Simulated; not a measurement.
Reactions of C2H8Cl2GeSi (`Cl[SiH](Cl)C[CH2][GeH3]`).

Isolated molecules relaxed with PBE0-D4/def2-TZVP; ΔE leaves out vibrations. CCSD(T)/CBS adds triple-zeta CCSD(T) − MP2 to the extrapolated MP2 energy (def2 sets, frozen cores). This one scheme is used for every species, atoms too. Functionals use def2-TZVPP. No spin–orbit coupling; open shells (•) take unrestricted orbitals. Spin–orbit coupling would lower the free atoms: a little for C, Cl, Si; clearly for Ge. Elements past krypton have def2 core potentials. Bonds to Br, Ge, I are less sure, by a few kJ/mol each and by 10 to 20 or more in all where they break to atoms, as the def2 sets lack core-valence functions. Scalar relativity is left out up to krypton. One conformer a species, not always the lowest.

| reaction | CCSD(T)/CBS(def2) (kJ/mol) |
| --- | --- |
| `Cl[SiH](Cl)C[CH2][GeH3]` + HI → `Cl[SiH](Cl)I` + `C[CH2][GeH3]` | -77 |
| `Cl[SiH](Cl)C[CH2][GeH3]` → `[CH2][CH2][GeH3]`• + `Cl[SiH]Cl`• | 381 |
| `Cl[SiH](Cl)C[CH2][GeH3]` + HBr → `[GeH3][CH2]CBr` + dichlorosilane | 51 |
| `Cl[SiH](Cl)C[CH2][GeH3]` + `O=CO` → `O=C[O][GeH3]` + `CC[SiH](Cl)Cl` | ? |
| `Cl[SiH](Cl)C[CH2][GeH3]` → `[CH2][GeH3]`• + `[CH2][SiH](Cl)Cl`• | 384 |
| `Cl[SiH](Cl)C[CH2][GeH3]` + H–F → `F[SiH](Cl)Cl` + `C[CH2][GeH3]` | -136 |
| `Cl[SiH](Cl)C[CH2][GeH3]` + `N[SiH](F)F` → `F[SiH](F)N[SiH](Cl)Cl` + `C[CH2][GeH3]` | -66 |
| `Cl[SiH](Cl)C[CH2][GeH3]` → `CC[SiH](Cl)Cl` + `[GeH2]` | ? |
| `Cl[SiH](Cl)C[CH2][GeH3]` + `NB(O)F` → `NB(F)[O][GeH3]` + `CC[SiH](Cl)Cl` | ? |
| `Cl[SiH](Cl)C[CH2][GeH3]` → 2 C• + 2 Cl• + Ge• + 8 H• + Si• | 4755 |

(1) Fill in the missing values. (An estimate is asked.)

Largest T1 diagnostic: 0.016, for `O=CO`.

Results:

(1) Computed: `Cl[SiH](Cl)C[CH2][GeH3]` + `O=CO` → `O=C[O][GeH3]` + `CC[SiH](Cl)Cl`: -52.6 kJ/mol; `Cl[SiH](Cl)C[CH2][GeH3]` → `CC[SiH](Cl)Cl` + `[GeH2]`: +150.3 kJ/mol; `Cl[SiH](Cl)C[CH2][GeH3]` + `NB(O)F` → `NB(F)[O][GeH3]` + `CC[SiH](Cl)Cl`: -54.4 kJ/mol.

Wall-clock times of runs on species here (2 to 14 atoms): PBE0-D4/def2-TZVPP single point (21 runs), 0.15 to 13 s each on 2 to 4 threads, plus one NVIDIA H100 GPU for 2 of the runs; PBE0-D4/def2-TZVP vibrational analysis (17 runs), 1.2 s to 3.2 min each on 2 to 4 threads, plus one NVIDIA H100 GPU for one of the runs. They ran on various AMD EPYC, Arm Neoverse and Intel Xeon processors (where recorded). Some hosts and some GPUs were shared, so the times are rough. The program was a development build.
